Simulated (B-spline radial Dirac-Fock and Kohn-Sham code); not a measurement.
**Compton profile of Lr⁷⁷⁺**

System: the Lr⁷⁷⁺ ion, configuration [Ar] 3d8.

Level of theory: the impulse approximation on Dirac-Fock densities; a radial finite-basis atomic code. pz is in atomic units of momentum; subshell profiles are per electron, for a selection of subshells; open shells are spread over both j values by their weights.

```csv
pz,J total,J 2p1/2,J 3s1/2,J 3d5/2
0,0.5679,0.0105,0.0471,0.0208
1.3,0.5660,0.0105,0.0462,0.0208
1.8,0.5642,0.0105,0.0454,0.0208
2.6,0.5602,0.0105,0.0437,0.0208
3.8,0.5514,0.0105,0.0402,0.0208
5.5,0.5332,0.0105,0.0339,0.0208
7.8,0.4980,0.0104,0.0245,0.0206
11,0.4332,0.0104,0.0134,0.0198
16,0.3200,0.0101,0.00512,0.0166
23,0.1947,0.00916,0.00383,0.00982
34,0.09356,0.00693,0.00242,0.00291
48,0.04224,0.00411,0.000528,0.000529
70,0.01597,0.00158,0.000119,4.60e-05
100,0.006284,0.000462,0.000103,3.11e-06
```

J(0) = 0.5679. The 3p3/2 subshell gives the largest part, 22 %.

Mean momentum ⟨p⟩ by subshell (a.u.): 1s1/2 142, 2s1/2 50.3, 2p1/2 64.4, 2p3/2 47.5, 3s1/2 25.1, 3p1/2 29.6, 3p3/2 24.8, 3d3/2 29.5, 3d5/2 28.2.

Values without a named source are computed, but for edge energies of neutral atoms, which are taken from tables.
